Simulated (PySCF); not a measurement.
**What the settings do**

Molecule: SMILES CCOC(=O)C(=O)OC, C$_{5}$H$_{8}$O$_{4}$; geometry GFN2-xTB.

Molfile (atoms numbered from 1):
```
C5H8O4
     RDKit          3D

 17 16  0  0  0  0  0  0  0  0999 V2000
   -2.9997   -0.0017    0.1075 C   0  0  0  0  0  0  0  0  0  0  0  0
   -2.1402    0.4859   -1.0494 C   0  0  0  0  0  0  0  0  0  0  0  0
   -0.8632    0.9458   -0.5906 O   0  0  0  0  0  0  0  0  0  0  0  0
    0.0724    0.0344   -0.3996 C   0  0  0  0  0  0  0  0  0  0  0  0
   -0.0405   -1.1475   -0.5855 O   0  0  0  0  0  0  0  0  0  0  0  0
    1.3750    0.7010    0.0885 C   0  0  0  0  0  0  0  0  0  0  0  0
    1.5563    1.8879    0.1280 O   0  0  0  0  0  0  0  0  0  0  0  0
    2.2523   -0.2233    0.4449 O   0  0  0  0  0  0  0  0  0  0  0  0
    3.5121    0.2462    0.9115 C   0  0  0  0  0  0  0  0  0  0  0  0
   -3.1186    0.7876    0.8457 H   0  0  0  0  0  0  0  0  0  0  0  0
   -2.5356   -0.8636    0.5806 H   0  0  0  0  0  0  0  0  0  0  0  0
   -3.9782   -0.2908   -0.2648 H   0  0  0  0  0  0  0  0  0  0  0  0
   -1.9851   -0.3196   -1.7746 H   0  0  0  0  0  0  0  0  0  0  0  0
   -2.5908    1.3513   -1.5381 H   0  0  0  0  0  0  0  0  0  0  0  0
    3.3905    0.7549    1.8701 H   0  0  0  0  0  0  0  0  0  0  0  0
    3.9449    0.9459    0.1937 H   0  0  0  0  0  0  0  0  0  0  0  0
    4.1411   -0.6330    1.0220 H   0  0  0  0  0  0  0  0  0  0  0  0
  1  2  1  0
  2  3  1  0
  3  4  1  0
  4  5  2  0
  4  6  1  0
  6  7  2  0
  6  8  1  0
  8  9  1  0
  1 10  1  0
  1 11  1  0
  1 12  1  0
  2 13  1  0
  2 14  1  0
  9 15  1  0
  9 16  1  0
  9 17  1  0
M  END
```

All runs: PySCF 2.14, non-relativistic, gas phase unless a solvent (IEF-PCM) is named; grid level 2, GIAOs and SCF threshold 1e-9 unless changed. The yardstick, PBE0/pcSseg-1, gives these isotropic shieldings σ (ppm, equivalent atoms averaged): C4 23.3, C9 132.1, C1 170.8, O5 -94.7, O8 141.7, H13/H14 27.15, H10/H11/H12 30.37.

**Question.** What do these inputs give? (1) solvent cyclohexane; PBE0/def2-SVP; (2) wB97X-D/3-21G; grid level 3; aux def2-universal-jkfit

**Answer.** 
```tsv
run	outcome	functions	wall time	C4	C9	C1	O5	O8	H13/H14	H10/H11/H12
1	converged	166	58 s	40.1	144.4	182.1	-51.8	163.6	27.34	30.62
2	converged	97	49 s	64.2	160.8	194.4	-54.4	190.7	28.51	31.82
```

Times are on shared hosts with different chips, so compare them loosely.

**Question.** Comment on the technical settings.

**Answer.** 
- Run 2: The functional and orbital basis differ from the yardstick's, which in itself moves the values. The other auxiliary basis adds little: it changes only the density-fitting error.
